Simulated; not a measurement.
Reactions of `CCC(=N)F`.

Gas-phase electronic energies from the program, PBE0-D4/def2-TZVP geometries. CBS: MP2 limit from def2 TZ/QZ plus the TZ coupled-cluster correction, frozen cores. This one scheme is used for every species, atoms too. For atomizations the MP2-based limit and the directly extrapolated one differ by several kJ/mol either way, and by 10 to 25 for some Ge, Se and Sn compounds, so smaller differences from it don't rank the levels. Double bonds are as drawn, so ΔE can hold a change between cis and trans. Functionals use def2-TZVPP. B3LYP here is the variant with VWN-RPA as its local correlation; programs differ in this. No spin–orbit coupling; open shells (•) take unrestricted orbitals. Spin–orbit coupling would lower the free atoms: a little for C, F. One conformer a species, not always the lowest.

```
                                     reaction  MP2/CBS(def2) (eV)  CCSD/CBS(def2) (eV)  B3LYP-D4 (eV)  ωB97X-V (eV)  CCSD(T)/CBS(def2) (eV)
                      `CCC(=N)F` → `CC(=N)CF`                0.44                 0.40           0.43          0.45                    0.41
                      `CCC(=N)F` → `C=C(N)CF`                0.55                 0.55           0.53          0.61                    0.55
                    `CCC(=N)F` → `C/N=C(/C)F`                0.26                 0.26           0.20          0.24                    0.26
`CCC(=N)F` + `OB(O)F` → `COB(O)F` + `CC(=N)F`                0.69                 0.63           0.56          0.58                    0.64
   `CCC(=N)F` → `[CH2]` (triplet) + `CC(=N)F`                4.71                 4.46           4.49          4.68                    4.58
                    `CCC(=N)F` → `C/C(F)=C/N`                0.50                 0.49           0.45          0.54                    0.50
           `CCC(=N)F` → 3 C• + F• + 6 H• + N•               46.54                44.96          45.91         45.91                   45.70
                      `CCC(=N)F` → `C/C=N/CF`                0.70                 0.66           0.64          0.69                    0.67
          `CCC(=N)F` + NH₃ → `N=C(F)CN` + CH₄                0.31                 0.29           0.22          0.22                    0.29
      `CCC(=N)F` + `BNB` → `BN(B)CC` + `N=CF`                0.61                 0.62           0.61          0.63                    0.60
```

Largest T1 diagnostic: 0.013, for `N=CF`.

Wall-clock times of runs on species here (3 to 14 atoms): PBE0-D4/def2-TZVPP single point (16 runs), 0.25 to 6 s each; B3LYP-D4/def2-TZVPP single point (16 runs), 0.4 to 8.5 s each; wB97X-V/def2-TZVPP single point (16 runs), 0.75 to 13 s each; PBE0-D4/def2-TZVP relaxation (16 runs), 0.85 to 52 s each; CCSD(T)/def2-TZVPP single point (16 runs), 0.55 s to 2.7 min each; PBE0-D4/def2-TZVP vibrational analysis (14 runs), 1.7 s to 3.2 min each. They ran on 2 to 4 threads of various AMD EPYC, Arm Neoverse and Intel Xeon processors (where recorded). Some hosts were shared with other jobs. The program was a development build.
